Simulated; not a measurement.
Results of a calculation; reference values are marked as such.
Species: Th+. Configuration: [Rn] 6d1 7s2.

Level of theory: Dirac Kohn-Sham, LDA (Slater exchange, Perdew-Wang correlation), spin-unpolarised, spherical densities, point nucleus; open shells fill j = l - 1/2 first (a radial shooting solver on a logarithmic mesh with Libxc functionals).

Energy parts (eV):
total: -721722.77
kinetic: 875175.67
electron-nucleus: -1854286.06
Hartree: 269516.16
exchange-correlation: -12128.55

Orbitals (lengths in bohr, moments of r in powers of bohr; r(max) is where P^2 peaks; r(90%) holds 90 % of the orbital's charge):
orbital,occ.,eigenvalue (eV),r(90%),r(max),<1/r>,<r>
1s1/2,2,-109742.4,0.0260,0.008442,118.2,0.01409
2s1/2,2,-20334.56,0.0923,0.05019,29.73,0.05845
2p1/2,2,-19595.43,0.0801,0.03602,29.63,0.04747
2p3/2,4,-16164.12,0.0933,0.04470,22.21,0.05743
3s1/2,2,-5100.342,0.225,0.1415,10.83,0.1521
3p1/2,2,-4764.746,0.216,0.1312,10.73,0.1431
3p3/2,4,-3978.936,0.241,0.1485,8.771,0.1611
3d3/2,4,-3442.813,0.216,0.1144,8.677,0.1390
3d5/2,6,-3281.533,0.223,0.1190,8.273,0.1444
4s1/2,2,-1286.661,0.475,0.3155,4.638,0.3317
4p1/2,2,-1136.726,0.479,0.3117,4.526,0.3304
4p3/2,4,-933.9309,0.530,0.3457,3.848,0.3667
4d3/2,4,-693.7368,0.541,0.3338,3.667,0.3645
4d5/2,6,-656.2424,0.556,0.3437,3.525,0.3755
4f5/2,6,-340.8529,0.572,0.2938,3.248,0.3677
4f7/2,8,-331.2925,0.580,0.2982,3.195,0.3732
5s1/2,2,-289.4093,0.986,0.6603,2.042,0.6976
5p1/2,2,-232.2333,1.04,0.6813,1.929,0.7282
5p3/2,4,-185.4556,1.15,0.7538,1.679,0.8079
5d3/2,4,-101.9562,1.33,0.8218,1.454,0.9138
5d5/2,6,-95.0871,1.37,0.8462,1.402,0.9424
6s1/2,2,-53.2123,2.17,1.411,0.8685,1.532
6p1/2,2,-36.6188,2.45,1.541,0.7707,1.709
6p3/2,4,-28.5696,2.77,1.727,0.6702,1.929
6d3/2,1,-9.9739,4.20,2.314,0.4567,2.797
6d5/2,0,-9.3417,4.37,2.406,0.4373,2.912
7s1/2,2,-10.2361,5.29,3.342,0.3409,3.707

The highest occupied level is 6d3/2 at -9.974 eV. The density falls to 0.001 e/bohr^3 at r = 5.09 bohr.

Time and hardware: the calculation behind this needed 0.16 s of wall time on one thread (processor not recorded).
